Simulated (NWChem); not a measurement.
```json
[
 {"": "A", "SMILES": "[InH2][Cl]", "formula": "InH2Cl", "geometry optimised at": "PBE0/def2-SVP"},
 {"": "B", "SMILES": "[GeH3][B](F)Cl", "formula": "BGeH3ClF", "geometry optimised at": "PBE0/def2-SVP"},
 {"": "C", "SMILES": "[NH]=[Zr]([F])[F]", "formula": "ZrNHF2", "geometry optimised at": "PBE0/def2-SVP"},
 {"": "D", "SMILES": "[OH][Cd][F]", "formula": "CdHOF", "geometry optimised at": "PBE0/def2-SVP"}
]
```

Q: Rank by dipole moment, lowest first, as NWChem gives it at revPBE/def2-SVP; def2 core potentials past Kr. Flexible species stand in one conformer each, which need not be the lowest.

A: B (0.27 D), D (1.93 D), A (2.56 D), C (2.97 D)
